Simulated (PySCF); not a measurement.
In(H)2(F)(AsH3) (AsFH₅In), SMILES [AsH3].[F][InH2] (of its parts, which are bonded in the computed structure), neutral, multiplicity 1.

The structure is a stationary point at B3LYP-D3(BJ)/def2-SVP. The structure was generated by enumeration; whether it is a known compound was not checked. The def2 effective core potentials stand for the cores of In; spin–orbit coupling is left out.

The numbers are results of PBE/def2-TZVPD in PySCF, not measurements.

Gas-phase values at a fixed geometry.

Q: Estimate the frontier levels, gap, dipole moment and polarisability. (The exact figures need the calculation; the answer reports its results.)

A: 
```json
{
 "highest_occupied_level": "-6.92 eV",
 "lowest_empty_level": "-1.74 eV",
 "orbital_gap": "5.19 eV",
 "dipole_moment": "2.97 D",
 "quadrupole, principal values (traceless, Buckingham form, about the centre of nuclear charge)": "-7.50, -1.66, 9.16 D·Å",
 "mean_static_polarisability": "80.1 bohr³ (11.87 Å³)",
 "polarisability_principal_values": "68.0, 75.0, 97.4 bohr³"
}
```
